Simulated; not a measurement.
Species: Fe4+. Configuration: [Ar] 3d4. Method: non-relativistic Kohn-Sham, OLYP, spin-unpolarised, spherical densities, point nucleus; computed with a radial shooting solver on a logarithmic mesh with Libxc functionals.

Unscreened Slater integrals over Kohn-Sham orbitals (cm^-1). Empty in this configuration: 4s.

integral,value
"F0(3d,3d)",219840
"F2(3d,3d)",104760
"F4(3d,3d)",65813
"F0(3d,3p)",228010
"F2(3d,3p)",110050
"G1(3d,3p)",135250
"G3(3d,3p)",83141
"F0(3d,3s)",231630
"G2(3d,3s)",103440
"F0(3d,2p)",300060
"F2(3d,2p)",60594
"G1(3d,2p)",45653
"G3(3d,2p)",25942
"F0(3d,4s)",114850
"G2(3d,4s)",12642
"F0(3p,3p)",238540
"F2(3p,3p)",120220
"F0(3p,3s)",242310
"G1(3p,3s)",161140
"F0(3p,2p)",322790
"F2(3p,2p)",65152
"G0(3p,2p)",25314
"G2(3p,2p)",26598
"F0(3p,4s)",116260
"G1(3p,4s)",8954.6
"F0(3s,3s)",246430
"F0(3s,2p)",327260
"G1(3s,2p)",27125
"F0(3s,4s)",116700
"G0(3s,4s)",6534.5
"F0(2p,2p)",847400
"F2(2p,2p)",399760
"F0(2p,4s)",127190
"G1(2p,4s)",3670.0
"F0(4s,4s)",92321

Derived for the open shells (J is the average intra-shell exchange parameter used in DFT+U). 3d: Racah B = F2/49 - 5 F4/441 = 1392 cm^-1, C = 35 F4/441 = 5223 cm^-1, C/B = 3.75, F4/F2 = 0.628, J = (F2 + F4)/14 = 12180 cm^-1.

Timing: the calculation behind this took 0.06 s (wall time) on one thread (processor not recorded).
